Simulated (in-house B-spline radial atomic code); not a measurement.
**Ionising Es60+ with different functionals**

Computed with an all-electron radial atomic-structure program (B-spline basis): scalar-relativistic (spin-free X2C) Hamiltonian, Fermi nucleus of rms radius 5.85048 fm, spin-polarised at highest spin, spherical fractional occupations for the functionals, the average over the highest-spin determinants for Hartree-Fock. The ionisation energy is the difference of two self-consistent energies, [Kr] 4d3 → [Kr] 4d2, without Breit or QED terms; ε is the level of the shell that loses the electron (its least bound occupied spin orbital). There is no spin-orbit coupling in this Hamiltonian.

Hybrids are left out here: with spherical fractional occupations of an open shell their exact exchange keeps a self-interaction that integer-occupation calculations don't have.

```json
{"method": "Hartree-Fock", "rung": "Hartree-Fock", "ΔSCF (eV)": "3907.1", "-ε(4d) (eV)": "3908.1"}
{"method": "LDA PW92", "rung": "LDA", "ΔSCF (eV)": "3908.4", "-ε(4d) (eV)": "3867.1"}
{"method": "RPBE", "rung": "GGA", "ΔSCF (eV)": "3908.8", "-ε(4d) (eV)": "3867.7"}
{"method": "PBEsol", "rung": "GGA", "ΔSCF (eV)": "3908.4", "-ε(4d) (eV)": "3867.2"}
{"method": "M06-L", "rung": "meta-GGA", "ΔSCF (eV)": "3910.2", "-ε(4d) (eV)": "3869.8"}
{"method": "TPSS", "rung": "meta-GGA", "ΔSCF (eV)": "3908.4", "-ε(4d) (eV)": "3867.4"}
```

(1) Among the functionals, which spreads more, the ΔSCF values or the orbital energies?

(2) How do they compare with the NIST value?

## Answers

(1) The orbital energies: ΔSCF values span about 1.8 eV and the orbital energies 2.7 eV.

(2) NIST lists 3947 eV ± 10 (tabulated theory, ground level to ground level). Errors run from -39.9 to -36.8 eV. The correlated functionals all miss on the same side by more than they spread, so the cause is common to them (spin-orbit coupling, Breit-QED terms, multiplet and fine-structure energies, or a listed next ion that isn't the cheapest removal here) and closeness doesn't rank the functionals. Hartree-Fock also lacks correlation.

Cost: 6 timed runs behind this took 0.15 to 1.7 s of wall time each (median 0.24 s), on one thread (processor not recorded).
